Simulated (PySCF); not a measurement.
Method: PBE-D3(BJ)/def2-TZVP // B3LYP-D3(BJ)/def2-TZVP (PySCF 2.14.0). Isolated molecules, 0 K electronic values unless said otherwise. One relaxed conformer stands for a flexible species; it need not be the lowest. Excitations are Tamm–Dancoff values on a coarser integration grid. The basis has no diffuse functions, so Rydberg states are missing or too high.

Reference species (SMILES): `CBBC` (C–B–B–C torsion 90°) (neutral, multiplicity 1).

The S1 excitation (TDA) is 4.57 eV, the HOMO is -6.21 eV and the HOMO–LUMO gap comes out as 4.27 eV.

Changed species: `CB(C)B`.

**Question.** Give the shifts of the S1 excitation (TDA), HOMO and HOMO–LUMO gap.

**Answer.** the S1 excitation (TDA) falls by 0.37 eV, to 4.20 eV; the HOMO falls by 0.14 eV, to -6.35 eV; the HOMO–LUMO gap falls by 0.37 eV, to 3.90 eV.
